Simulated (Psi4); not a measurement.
H₃AlO₃ (SMILES [OH][Al]([OH])[OH]), singlet, at a GFN2-xTB geometry (such geometries of metal compounds can be far from the true shape).

Input for Psi4:
```
memory 2 GB

molecule mol {
0 1
  Al   -0.000000   -0.000000   -0.000000
  O    -1.085972   -1.252179    0.078153
  H    -1.933250   -1.437980   -0.301823
  O    -0.334242    1.331109   -0.932644
  H     0.106985    2.144434   -1.134150
  O     1.420214   -0.078930    0.854492
  H     1.826265   -0.706455    1.435973
}

set basis 6-31g*
set reference rks

energy('b3lyp')
print_variables()
```

Problem. What does this run give for the total energy, number of basis functions?

Solution. 
total energy: -470.0463 Eh
number of basis functions: 70
